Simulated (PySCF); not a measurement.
C₂H₅FO₂Si, SMILES FC1([SiH3])OCO1. Atoms are numbered in the order given.

```xyz
11

F     -1.6712    -0.0025     0.0000
C     -0.2939    -0.0746     0.0000
Si     0.4372     1.7197     0.0000
O      0.1716    -0.9245    -1.0329
C      0.6753    -1.7747     0.0000
O      0.1716    -0.9245     1.0329
H      1.9334     1.5971     0.0000
H     -0.0300     2.4344    -1.2335
H     -0.0300     2.4344     1.2335
H      1.7883    -1.8352     0.0000
H      0.2240    -2.7953     0.0000
```
Charge 0, spin multiplicity 1.

Coordinates come from a PBE-D3(BJ)/def2-SVP optimisation. This is a generated structure with no PubChem entry under its InChIKey; it may be hypothetical.

These are PBE-D3(BJ)/def2-SVP (PySCF) values and carry that method's errors.

Frequencies are harmonic and unscaled.

Computed harmonic wavenumbers and intensities:
| mode | ν (cm⁻¹) | IR (km/mol) | moving atoms (share of kinetic energy) |
|---|---|---|---|
| 1 | 123 | 1.9 | C 38 %, H 33 %, Si 14 % |
| 2 | 145 | 0.1 | H 81 %, O 10 % |
| 3 | 207 | 0.0 | O 54 %, H 32 % |
| 4 | 226 | 1.6 | F 44 %, O 22 %, H 17 %, C 11 % |
| 5 | 395 | 16.6 | Si 54 %, O 24 %, F 13 %, H 9 % |
| 6 | 426 | 0.8 | O 44 %, F 31 %, H 14 %, C 11 % |
| 7 | 564 | 5.8 | H 32 %, F 29 %, O 21 %, C 12 % |
| 8 | 605 | 44.8 | H 68 %, O 17 %, Si 12 % |
| 9 | 624 | 40.4 | H 51 %, F 29 %, Si 11 % |
| 10 | 860 | 257.5 | H 88 %, Si 8 % |
| 11 | 902 | 14.8 | H 95 % |
| 12 | 904 | 23.8 | H 93 % |
| 13 | 926 | 35.6 | O 82 %, C 14 % |
| 14 | 951 | 0.0 | C 54 %, O 39 % |
| 15 | 1009 | 83.1 | C 47 %, O 32 %, H 21 % |
| 16 | 1035 | 263.5 | C 58 %, O 18 %, F 14 %, H 10 % |
| 17 | 1055 | 0.1 | H 91 % |
| 18 | 1087 | 123.4 | C 54 %, O 29 %, H 13 % |
| 19 | 1120 | 54.7 | H 51 %, C 38 %, O 8 % |
| 20 | 1163 | 104.0 | C 80 %, O 12 % |
| 21 | 1337 | 10.2 | H 70 %, C 24 % |
| 22 | 1489 | 3.6 | H 89 %, C 10 % |
| 23 | 2179 | 34.4 | H 99 % |
| 24 | 2196 | 92.0 | H 96 % |
| 25 | 2200 | 82.2 | H 96 % |
| 26 | 2931 | 104.0 | H 95 % |
| 27 | 2990 | 44.7 | H 89 %, C 11 % |
